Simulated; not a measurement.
Q: Species: Pa III. Configuration: [Rn] 5f2 6d1. Calculated with a radial shooting solver on a logarithmic mesh with Libxc functionals: scalar-relativistic Kohn-Sham, PBE, spin-polarised, spherical densities, finite nucleus; open shells are filled with parallel spins first (spin-orbit coupling, left out, can overturn this in heavy ions); Fermi nuclear charge, rms radius 5.6995 fm. Some entries of the table are withheld. Estimate them.

orbital  occ.  eigenvalue (eV)  r(max) (bohr)  <1/r> (bohr^-1)
1s down     1        -112901.3       0.008291            120.2
1s up       1        -112901.3       0.008291            120.2
2s up       1        -21034.41        0.04913            28.33
2s down     1        -21034.39        0.04913            28.33
2p up       3        -17554.37        0.04184            23.82
2p down     3        -17554.35        0.04184            23.82
3s up       1        -5300.174         0.1390            10.46
3s down     1        -5300.017         0.1390            10.46
3p up       3        -4330.731         0.1414            9.182
3p down     3        -4330.568         0.1414            9.182
3d up       5        -3472.365         0.1156            8.530
3d down     5        -3472.234         0.1155            8.530
4s up       1        -1349.859         0.3097            4.558
4s down     1        -1349.746         0.3097            4.558
4p up       3        -1032.825         0.3304            4.023
4p down     3        -1032.731         0.3304            4.023
4d up       5        -707.9146         0.3337            3.633
4d down     5        -707.8113         0.3337            3.633
4f up       7        -361.7737         0.2908            3.287
4f down     7        -361.6134         0.2908            3.287
5s up       1        -307.2503         0.6466            2.042
5s down     1        -306.6850         0.6463            2.045
5p up       3        -210.0748         0.7182            1.764
5p down     3        -209.3140         0.7177            1.767
5d up       5        -106.3659         0.8156            1.455
5d down     5        -105.3705         0.8144            1.459
6s up       1         -59.0217          1.385           0.8703
6s down     1         -57.6608          1.384           0.8708
6p up       3         -35.7734          1.653           0.6966
6p down     3         -34.4122          1.652           0.6961
5f up       2         -15.6288          1.112           0.8706
7s up       0         -14.9645          3.247           0.3540
6d up       1              (1)          2.329           0.4549
5f down     0         -14.3256          1.108           0.8720
7s down     0         -13.9527          3.277           0.3518
6d down     0              (2)          2.343           0.4495
7p up       0         -10.2438          4.164           0.2763

A: 
(1) 6d up eigenvalue (eV): -14.4805
(2) 6d down eigenvalue (eV): -13.2872

The calculation behind this took 0.38 s of wall time on one thread (processor not recorded).
